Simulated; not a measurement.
Values are calculated unless marked as measured or tabulated.
All-electron atom: the holmium ion Ho3+ in [Xe] 4f10 (the NIST ground configuration).

Level of theory: Dirac Kohn-Sham, PBE, spin-unpolarised, spherical densities, finite nucleus; open shells fill j = l - 1/2 first; Fermi nuclear charge, rms radius 5.2022 fm (a radial shooting solver on a logarithmic mesh with Libxc functionals).

Energy parts (eV):
part                      energy
total                 -343563.16
kinetic                377959.15
electron-nucleus      -846498.54
Hartree                132344.45
exchange-correlation    -7368.22

Orbitals (lengths in bohr, moments of r in powers of bohr):
orbital	occ.	eigenvalue (eV)	<1/r>
1s1/2	2	-55455.74	76.04
2s1/2	2	-9298.214	18.25
2p1/2	2	-8852.170	18.23
2p3/2	4	-7995.301	15.88
3s1/2	2	-2102.563	6.674
3p1/2	2	-1907.215	6.590
3p3/2	4	-1728.262	5.993
3d3/2	4	-1393.035	5.876
3d5/2	6	-1353.942	5.729
4s1/2	2	-441.7758	2.793
4p1/2	2	-364.1433	2.685
4p3/2	4	-323.9085	2.480
4d3/2	4	-195.9935	2.260
4d5/2	6	-188.6723	2.210
4f5/2	6	-35.5089	1.675
4f7/2	4	-34.4623	1.652
5s1/2	2	-79.9569	1.066
5p1/2	2	-58.3491	0.9468
5p3/2	4	-52.8458	0.8775

The highest occupied level is 4f7/2 at -34.462 eV. For comparison, the ionisation energy in NIST's Atomic Spectra Database is 42.5 eV (semi-empirical). In exact Kohn-Sham theory the highest level is minus the ionisation energy, but local and semilocal functionals leave it too shallow, through self-interaction and a potential that decays too fast; potentials with the right tail come closer. Summed over all electrons, <r^2> = 33.73 bohr^2, which gives a Langevin (diamagnetic) susceptibility term of -26.7 x 10^-6 cm^3/mol.

Beside tabulated values, note that spin-unpolarised runs miss the spin-polarisation part of the exchange energy of open shells.

The calculation behind this took 0.19 s of wall time on one thread (processor not recorded).
